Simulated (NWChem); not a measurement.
|  | SMILES | formula | geometry optimised at |
|---|---|---|---|
| A | C[SiH2]F | CH5FSi | PBE0/def2-SVP |
| B | B(O)(F)F | BHOF2 | PBE0/def2-SVP |
| C | [CH3][SnH2][F] | CH5FSn | PBE0/def2-SVP |
| D | [GeH2]([F])[CH3] | CH5FGe | PBE0/def2-SVP |

Rank by vertical ionisation energy (ΔSCF), lowest first, as NWChem gives it at B3LYP/def2-SVP; def2 core potentials past Kr. Flexible species stand in one conformer each, which need not be the lowest.

C (10.73 eV), D (11.28 eV), A (11.55 eV), B (13.64 eV)
